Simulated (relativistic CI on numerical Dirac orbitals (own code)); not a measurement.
**Line list: Forbidden lines, Cf⁴⁰⁺**

These numbers are calculated, not measured: Dirac-Coulomb-Breit CI, KLI orbitals optimised for each configuration, model QED, unscaled Slater integrals (own radial code, finite nucleus).

Configuration list (outside the closed core [Ar] 3d10): 4s2 4p6 4d10 4f12, 4s2 4p6 4d9 4f13, 4s2 4p6 4d10 4f11 5s, 4s2 4p6 4d8 4f14, 4s2 4p6 4d10 4f10 5s2, 4s2 4p6 4d10 4f11 5p, 4s2 4p5 4d10 4f13, 4s2 4p6 4d10 4f10 5s 5p, 4s2 4p6 4d10 4f11 5d, 4s2 4p6 4d10 4f10 5p2, 4s2 4p6 4d10 4f10 5s 5d, 4s2 4p6 4d9 4f12 5s, 4s2 4p6 4d9 4f11 5s2, 4s 4p6 4d10 4f13, 4s2 4p4 4d10 4f14, 4s2 4p6 4d10 4f11 5f, 4s2 4p6 4d8 4f13 5s, 4s2 4p6 4d9 4f12 5p, 4s2 4p6 4d10 4f11 6s, 4s2 4p5 4d9 4f14, 4s2 4p6 4d10 4f11 5g, 4s2 4p6 4d10 4f11 6p, 4s2 4p6 4d8 4f13 5d, 4s2 4p6 4d10 4f11 6d, 4s2 4p5 4d10 4f12 5s, 4p6 4d10 4f14, 4s2 4p6 4d10 4f11 7s, 4s 4p6 4d9 4f14, 4s2 4p4 4d10 4f13 5s, 4s 4p6 4d10 4f12 5s, 4s 4p5 4d10 4f14, 4s 4p5 4d10 4f13 5s, 4p6 4d10 4f13 5s, 4s 4p6 4d10 4f12 6s. Levels of other configurations are missing.

```csv
λ vac (nm),Lower,Upper,Type,A (s⁻¹),E lower (10³ cm⁻¹),E upper (10³ cm⁻¹)
2.2116,4s2 4p6 4d10 4f12 1I_6 [9],4s2 4p6 4d10 4f10 5s2 1L_8 [386],E2,3.41e+04,215.6,4737.1
2.2120,4s2 4p6 4d10 4f12 1D_2 [3],4s2 4p6 4d10 4f10 5s2 3F_4 [363],E2,4.21e+04,64.6,4585.5
5.4071,4s2 4p6 4d10 4f11 5p 3K_8 [97],4s2 4p6 4d10 4f10 5s2 3M_10 [376],E2,2.44e+04,2844.8,4694.2
33.497,4s2 4p6 4d10 4f11 5s 5D°_4 [48],4s2 4p6 4d10 4f11 5s 3F°_4 [92],M1,2.80e+04,2409.2,2707.8
45.691,4s2 4p6 4d10 4f11 5s 5I°_7 [24],4s2 4p6 4d10 4f11 5s 3I°_7 [69],M1,1.43e+04,2298.4,2517.3
46.014,4s2 4p6 4d10 4f11 5s 3G°_4 [63],4s2 4p6 4d10 4f11 5s 3F°_4 [92],M1,1.92e+04,2490.4,2707.8
46.387,4s2 4p6 4d10 4f12 3H_6 [1],4s2 4p6 4d10 4f12 1I_6 [9],M1,1.62e+04,0.0,215.6
48.672,4s2 4p6 4d10 4f12 3P_1 [10],4s2 4p6 4d10 4f12 1S_0 [13],M1,1.70e+05,233.0,438.4
51.424,4s2 4p6 4d10 4f11 5s 5I°_8 [14],4s2 4p6 4d10 4f11 5s 3K°_8 [35],M1,3.80e+04,2162.5,2357.0
52.187,4s2 4p6 4d10 4f11 5s 3I°_5 [46],4s2 4p6 4d10 4f11 5s 3H°_4 [87],M1,1.29e+04,2408.1,2599.8
52.725,4s2 4p6 4d10 4f11 5s 3K°_8 [35],4s2 4p6 4d10 4f11 5s 1L°_8 [76],M1,3.36e+04,2357.0,2546.7
54.384,4s2 4p6 4d10 4f11 5s 3F°_4 [78],4s2 4p6 4d10 4f11 5s 1F°_3 [95],M1,9.49e+04,2549.8,2733.7
55.960,4s2 4p6 4d10 4f11 5s 5G°_5 [38],4s2 4p6 4d10 4f11 5s 3F°_4 [78],M1,8.25e+04,2371.1,2549.8
56.713,4s2 4p6 4d10 4f11 5s 3D°_3 [65],4s2 4p6 4d10 4f11 5s 3D°_2 [91],M1,5.91e+04,2505.4,2681.7
57.254,4s2 4p6 4d10 4f11 5s 3I°_6 [58],4s2 4p6 4d10 4f11 5s 3G°_5 [89],M1,8.21e+04,2454.2,2628.9
57.829,4s2 4p6 4d10 4f12 3F_3 [7],4s2 4p6 4d10 4f12 1D_2 [12],M1,6.66e+04,155.3,328.2
59.093,4s2 4p6 4d10 4f11 5s 3F°_2 [67],4s2 4p6 4d10 4f11 5s 3D°_2 [91],M1,3.74e+04,2512.5,2681.7
59.394,4s2 4p6 4d10 4f12 1D_2 [3],4s2 4p6 4d10 4f12 3P_1 [10],M1,2.62e+04,64.6,233.0
59.887,4s2 4p6 4d10 4f10 5s2 5I_8 [366],4s2 4p6 4d10 4f10 5s2 3I_7 [397],M1,5.01e+04,4636.4,4803.4
60.835,4s2 4p6 4d10 4f10 5s2 5I_8 [366],4s2 4p6 4d10 4f10 5s2 3K_8 [395],M1,6.77e+04,4636.4,4800.8
61.726,4s2 4p6 4d10 4f11 5s 3I°_7 [44],4s2 4p6 4d10 4f11 5s 3H°_6 [81],M1,1.66e+04,2398.5,2560.5
61.875,4s2 4p6 4d10 4f10 5s2 5I_8 [358],4s2 4p6 4d10 4f10 5s2 5I_8 [366],M1,5.46e+04,4474.8,4636.4
62.402,4s2 4p6 4d10 4f11 5s 3K°_8 [35],4s2 4p6 4d10 4f11 5s 3I°_7 [69],M1,3.08e+04,2357.0,2517.3
63.513,4s2 4p6 4d10 4f10 5s2 5I_7 [364],4s2 4p6 4d10 4f10 5s2 5I_6 [389],M1,1.40e+05,4604.9,4762.3
64.185,4s2 4p6 4d10 4f11 5s 5I°_7 [24],4s2 4p6 4d10 4f11 5s 3I°_6 [58],M1,1.16e+05,2298.4,2454.2
65.712,4s2 4p6 4d10 4f11 5s 1I°_6 [47],4s2 4p6 4d10 4f11 5s 3H°_6 [81],M1,2.22e+04,2408.3,2560.5
65.906,4s2 4p6 4d10 4f11 5s 3H°_6 [18],4s2 4p6 4d10 4f11 5s 5G°_5 [38],M1,4.53e+04,2219.4,2371.1
66.821,4s2 4p6 4d10 4f11 5s 3H°_4 [56],4s2 4p6 4d10 4f11 5s 3H°_4 [87],M1,1.63e+04,2450.1,2599.8
67.497,4s2 4p6 4d10 4f12 3H_5 [4],4s2 4p6 4d10 4f12 3H_4 [11],M1,7.16e+04,133.9,282.0
69.249,4s2 4p6 4d10 4f11 5s 3H°_5 [59],4s2 4p6 4d10 4f11 5s 3H°_4 [87],M1,2.30e+04,2455.3,2599.8
69.353,4s2 4p6 4d10 4f11 5s 5F°_5 [28],4s2 4p6 4d10 4f11 5s 3I°_5 [61],M1,4.02e+04,2335.7,2479.8
70.608,4s2 4p6 4d10 4f12 3F_4 [2],4s2 4p6 4d10 4f12 3F_3 [7],M1,4.41e+04,13.7,155.3
73.006,4s2 4p6 4d10 4f12 3F_4 [2],4s2 4p6 4d10 4f12 1G_4 [6],M1,2.60e+04,13.7,150.7
73.174,4s2 4p6 4d10 4f12 1D_2 [3],4s2 4p6 4d10 4f12 3P_2 [8],M1,3.45e+04,64.6,201.3
73.608,4s2 4p6 4d10 4f11 5s 5I°_8 [14],4s2 4p6 4d10 4f11 5s 5I°_7 [24],M1,7.10e+04,2162.5,2298.4
73.743,4s2 4p6 4d10 4f11 5s 5G°_6 [30],4s2 4p6 4d10 4f11 5s 3I°_5 [61],M1,3.64e+04,2344.2,2479.8
74.050,4s2 4p6 4d10 4f11 5s 3L°_9 [50],4s2 4p6 4d10 4f11 5s 1L°_8 [76],M1,2.49e+04,2411.6,2546.7
74.694,4s2 4p6 4d10 4f12 3H_6 [1],4s2 4p6 4d10 4f12 3H_5 [4],M1,5.98e+04,0.0,133.9
76.120,4s2 4p6 4d10 4f12 1G_4 [6],4s2 4p6 4d10 4f12 3H_4 [11],M1,1.64e+04,150.7,282.0
76.874,4s2 4p6 4d10 4f10 5s2 5I_8 [358],4s2 4p6 4d10 4f10 5s2 5I_7 [364],M1,7.77e+04,4474.8,4604.9
78.756,4s2 4p6 4d10 4f12 3P_2 [8],4s2 4p6 4d10 4f12 1D_2 [12],M1,2.75e+04,201.3,328.2
80.080,4s2 4p6 4d10 4f11 5s 3H°_6 [18],4s2 4p6 4d10 4f11 5s 5G°_6 [30],M1,1.53e+04,2219.4,2344.2
80.771,4s2 4p6 4d10 4f11 5s 3I°_7 [15],4s2 4p6 4d10 4f11 5s 5I°_6 [26],M1,6.58e+04,2181.4,2305.2
83.201,4s2 4p6 4d10 4f12 3F_4 [2],4s2 4p6 4d10 4f12 3H_5 [4],M1,1.80e+03,13.7,133.9
110.24,4s2 4p6 4d10 4f12 1D_2 [3],4s2 4p6 4d10 4f12 3F_3 [7],M1,4.27e+03,64.6,155.3
```

Terms are leading LS components. Brackets give the number of a level in order of energy, since labels repeat. The list gives strong lines, with weight on those to low levels, among the lowest 400 of 9960 levels, so that lines to higher ones, which can be the strongest, are missing. Levels whose partners in the same complex of configurations lie outside the list can be far off, and so can their lines. Rates are taken at the computed energies, electric ones in the length gauge.

At this charge energies of transitions that change n are usually good to better than 1 %, and those within a shell (Δn = 0) to a few per cent. Terms inside the open d or f shell come out 10 to 20 % too wide with unscaled integrals.

LS names give the leading component of a level, which can be under half, so a name can repeat, a term be missing and a line seem to break the LS rules.

The run behind this took 29 s of wall time on one thread (processor not recorded).
